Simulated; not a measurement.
Species: U I. Configuration: [Rn] 5f2 6d3.5 7s0.5 (fractional occupations, a model configuration).

All-electron calculation, Dirac Kohn-Sham, BLYP, spin-unpolarised, spherical densities, point nucleus; open shells fill j = l - 1/2 first. Program: a radial shooting solver on a logarithmic mesh with Libxc functionals.

Energy parts (Ry):
part                        energy
total                  -56168.1887
kinetic                 68941.9786
electron-nucleus      -145081.9647
Hartree                 20931.4963
exchange-correlation     -959.6988

Orbitals (lengths in bohr, moments of r in powers of bohr; r(max) is where P^2 peaks):
[
 {"orbital": "1s1/2", "occ.": "2", "eigenvalue (Ry)": "-8514.571", "<r^4>": "1.953e-07", "r(max)": "0.008110", "small-component weight": "1.28e-01"},
 {"orbital": "2s1/2", "occ.": "2", "eigenvalue (Ry)": "-1590.227", "<r^4>": "0.00002652", "r(max)": "0.04851", "small-component weight": "3.01e-02"},
 {"orbital": "2p1/2", "occ.": "2", "eigenvalue (Ry)": "-1533.023", "<r^4>": "0.00001519", "r(max)": "0.03463", "small-component weight": "3.02e-02"},
 {"orbital": "2p3/2", "occ.": "4", "eigenvalue (Ry)": "-1251.469", "<r^4>": "0.00002871", "r(max)": "0.04357", "small-component weight": "2.55e-02"},
 {"orbital": "3s1/2", "occ.": "2", "eigenvalue (Ry)": "-401.5019", "<r^4>": "0.0009441", "r(max)": "0.1369", "small-component weight": "1.03e-02"},
 {"orbital": "3p1/2", "occ.": "2", "eigenvalue (Ry)": "-375.5915", "<r^4>": "0.0008017", "r(max)": "0.1268", "small-component weight": "1.03e-02"},
 {"orbital": "3p3/2", "occ.": "4", "eigenvalue (Ry)": "-310.7181", "<r^4>": "0.001275", "r(max)": "0.1446", "small-component weight": "8.89e-03"},
 {"orbital": "3d3/2", "occ.": "4", "eigenvalue (Ry)": "-269.8498", "<r^4>": "0.0008071", "r(max)": "0.1112", "small-component weight": "8.79e-03"},
 {"orbital": "3d5/2", "occ.": "6", "eigenvalue (Ry)": "-256.6971", "<r^4>": "0.0009216", "r(max)": "0.1159", "small-component weight": "8.44e-03"},
 {"orbital": "4s1/2", "occ.": "2", "eigenvalue (Ry)": "-102.3945", "<r^4>": "0.01919", "r(max)": "0.3049", "small-component weight": "3.74e-03"},
 {"orbital": "4p1/2", "occ.": "2", "eigenvalue (Ry)": "-90.74054", "<r^4>": "0.01957", "r(max)": "0.3009", "small-component weight": "3.64e-03"},
 {"orbital": "4p3/2", "occ.": "4", "eigenvalue (Ry)": "-73.82535", "<r^4>": "0.02986", "r(max)": "0.3354", "small-component weight": "3.11e-03"},
 {"orbital": "4d3/2", "occ.": "4", "eigenvalue (Ry)": "-55.31354", "<r^4>": "0.03138", "r(max)": "0.3232", "small-component weight": "2.90e-03"},
 {"orbital": "4d5/2", "occ.": "6", "eigenvalue (Ry)": "-52.20525", "<r^4>": "0.03527", "r(max)": "0.3331", "small-component weight": "2.77e-03"},
 {"orbital": "4f5/2", "occ.": "6", "eigenvalue (Ry)": "-27.88189", "<r^4>": "0.03777", "r(max)": "0.2834", "small-component weight": "2.43e-03"},
 {"orbital": "4f7/2", "occ.": "8", "eigenvalue (Ry)": "-27.07220", "<r^4>": "0.03998", "r(max)": "0.2877", "small-component weight": "2.38e-03"},
 {"orbital": "5s1/2", "occ.": "2", "eigenvalue (Ry)": "-22.86108", "<r^4>": "0.3473", "r(max)": "0.6339", "small-component weight": "1.20e-03"},
 {"orbital": "5p1/2", "occ.": "2", "eigenvalue (Ry)": "-18.34204", "<r^4>": "0.4182", "r(max)": "0.6525", "small-component weight": "1.11e-03"},
 {"orbital": "5p3/2", "occ.": "4", "eigenvalue (Ry)": "-14.33145", "<r^4>": "0.6427", "r(max)": "0.7243", "small-component weight": "9.27e-04"},
 {"orbital": "5d3/2", "occ.": "4", "eigenvalue (Ry)": "-7.72698", "<r^4>": "1.092", "r(max)": "0.7832", "small-component weight": "7.36e-04"},
 {"orbital": "5d5/2", "occ.": "6", "eigenvalue (Ry)": "-7.13011", "<r^4>": "1.241", "r(max)": "0.8067", "small-component weight": "6.97e-04"},
 {"orbital": "5f5/2", "occ.": "2", "eigenvalue (Ry)": "-0.33197", "<r^4>": "15.00", "r(max)": "1.040", "small-component weight": "3.12e-04"},
 {"orbital": "5f7/2", "occ.": "0", "eigenvalue (Ry)": "-0.26632", "<r^4>": "18.19", "r(max)": "1.060", "small-component weight": "2.98e-04"},
 {"orbital": "6s1/2", "occ.": "2", "eigenvalue (Ry)": "-3.54073", "<r^4>": "8.181", "r(max)": "1.344", "small-component weight": "2.99e-04"},
 {"orbital": "6p1/2", "occ.": "2", "eigenvalue (Ry)": "-2.21852", "<r^4>": "13.42", "r(max)": "1.465", "small-component weight": "2.39e-04"},
 {"orbital": "6p3/2", "occ.": "4", "eigenvalue (Ry)": "-1.54363", "<r^4>": "23.71", "r(max)": "1.656", "small-component weight": "1.82e-04"},
 {"orbital": "6d3/2", "occ.": "3.5", "eigenvalue (Ry)": "-0.16182", "<r^4>": "310.7", "r(max)": "2.315", "small-component weight": "6.51e-05"},
 {"orbital": "6d5/2", "occ.": "0", "eigenvalue (Ry)": "-0.12487", "<r^4>": "453.8", "r(max)": "2.448", "small-component weight": "5.56e-05"},
 {"orbital": "7s1/2", "occ.": "0.5", "eigenvalue (Ry)": "-0.27954", "<r^4>": "587.1", "r(max)": "3.463", "small-component weight": "3.53e-05"}
]

The highest occupied level is 6d3/2 at -2.202 eV. The configuration is held as typed, so some empty levels lie below it. The density falls to 0.001 e/bohr^3 at r = 5.19 bohr.

Cost: the run behind this needed 0.21 s of wall time on one thread (processor not recorded).
